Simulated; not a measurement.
Results of a calculation; reference values are marked as such.
Task: Cm55+, configuration [Kr] 4d5 (the NIST ground configuration). Code: a radial shooting solver on a logarithmic mesh with Libxc functionals. Model: scalar-relativistic Kohn-Sham, LDA (Slater exchange, VWN5 correlation), spin-polarised, spherical densities, finite nucleus; open shells are filled with parallel spins first (spin-orbit coupling, left out, can overturn this in heavy ions); Fermi nuclear charge, rms radius 5.8153 fm. Some entries of the table are withheld. Estimate them.

orbital,occ.,eigenvalue (eV),<r^2> (bohr^2)
1s up,1,-131571.1,0.0002320
1s down,1,-131570.8,0.0002320
2s up,1,-27413.68,0.003442
2s down,1,-27405.92,0.003441
2p up,3,-22982.28,0.003145
2p down,3,-22975.35,0.003145
3s up,1,-9136.254,0.02164
3s down,1,-9130.892,0.02163
3p up,3,-7908.906,0.02339
3p down,3,-7903.113,0.02336
3d up,5,-6936.180,(1)
3d down,5,-6928.867,(2)
4s up,1,-4200.207,0.08667
4s down,1,-4182.335,0.08671
4p up,3,-3754.199,0.09704
4p down,3,-3736.662,0.09718
4d up,5,-3368.765,0.09687
4d down,0,-3351.107,0.09704

Result: 
(1) 3d up <r^2> (bohr^2): 0.01936
(2) 3d down <r^2> (bohr^2): 0.01934

Run time: the calculation behind this took 0.16 s of wall time on one thread (processor not recorded).
